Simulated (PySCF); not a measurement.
C$_{6}$H$_{12}$Si (SMILES C=CC[SiH2]CC=C), singlet, at a GFN2-xTB geometry, with bond 8-1 at 2.4 times its length. Base run: CASSCF(6,5)/STO-3G (PySCF).

Input for PySCF:
```python
from pyscf import gto, scf, mcscf
import numpy

mol = gto.M(
    atom='''
Si   -0.06658475    0.58313141   -0.80760391
C     1.17396917   -0.73600770   -0.19499864
C     2.57441986   -0.26488611   -0.35794603
C     3.35914092    0.12067674    0.63205499
C    -1.84786149   -0.10496326   -0.67028357
C    -2.17257101   -0.51220878    0.72263272
C    -2.91343726    0.19270579    1.55897356
H     0.24114227    3.48476328    1.15875982
H     0.20003811    0.89885849   -2.21794838
H     0.98139337   -0.96146998    0.85469636
H     1.03218202   -1.65718244   -0.76393678
H     2.93273657   -0.22508839   -1.37857112
H     4.36261666    0.47262553    0.46445823
H     3.02750997    0.09559642    1.65743935
H    -1.95794574   -0.96129094   -1.33720135
H    -2.54413702    0.66359406   -1.00427656
H    -1.73518986   -1.44794761    1.04754131
H    -3.10895913   -0.13310440    2.56633864
H    -3.36165463    1.12752451    1.26360269
''',
    basis='sto-3g',
    verbose=4,
)

mf = scf.RHF(mol)
mf.kernel()
mc = mcscf.CASSCF(mf, 5, 6)
mc.fix_spin_(ss=0.0)
mc.kernel()
occ = numpy.linalg.eigvalsh(mc.fcisolver.make_rdm1(mc.ci, mc.ncas, mc.nelecas))[::-1]
ss = mc.fcisolver.spin_square(mc.ci, mc.ncas, mc.nelecas)[0]
print('natural occupations', occ.round(4), ' <S^2>', round(ss, 4))
```

Each row names what was changed in the base input (with any setting that the change needs).

| change | ΔE vs base (kcal/mol) | natural occupations | <S^2> of the state | core-seconds (rough) | outcome |
|---|---|---|---|---|---|
| base | 0.000 | 2.00 1.89 1.14 0.86 0.11 | 0.00 | 10 | converged |
| fix_spin_ = off | 0.000 | 2.00 1.89 1.14 0.86 0.11 | 0.00 | 9 | converged |
| orbitals = fixed (CASCI) | 24.03 | 1.99 1.99 1.14 0.86 0.02 | 0.00 | 2 | converged |
| active space = 6 electrons, 6 orbitals | ? | ? | 0.00 | 4 | converged |
| active space = 6 electrons, 4 orbitals | ? | ? | 0.00 | 7 | converged |
| conv_tol = 1e-5 | 0.000 | 2.00 1.89 1.14 0.86 0.11 | 0.00 | 9 | converged |
| solver = newton | 18.04 | 1.99 1.99 1.14 0.86 0.02 | 0.00 | 5 | converged |
| active space = 8 electrons, 9 orbitals | ? | ? | 0.00 | 8 | converged |
| active space = 8 electrons, 6 orbitals | - | - | - | - | not converged |
| start = MP2 natural orbitals | 0.519 | 2.00 1.89 1.14 0.86 0.11 | 0.00 | 6 | converged |
| state_average = 2 states | 0.65 | - | - | 9 | converged |

Q: Complete the blanks.

A: 
- active space = 6 electrons, 6 orbitals, ΔE vs base (kcal/mol): -25.08
- active space = 6 electrons, 6 orbitals, natural occupations: 1.89 1.89 1.14 0.86 0.11 0.11
- active space = 6 electrons, 4 orbitals, ΔE vs base (kcal/mol): 26.13
- active space = 6 electrons, 4 orbitals, natural occupations: 2.00 2.00 1.14 0.86
- active space = 8 electrons, 9 orbitals, ΔE vs base (kcal/mol): -34.30
- active space = 8 electrons, 9 orbitals, natural occupations: 1.98 1.89 1.89 1.14 0.86 0.11 0.11 0.02 0.00

Active orbitals are taken around the Fermi level unless the row says otherwise; CASSCF can end in different local minima, and two programs can end on different orbitals. State-averaged rows give the lowest state.
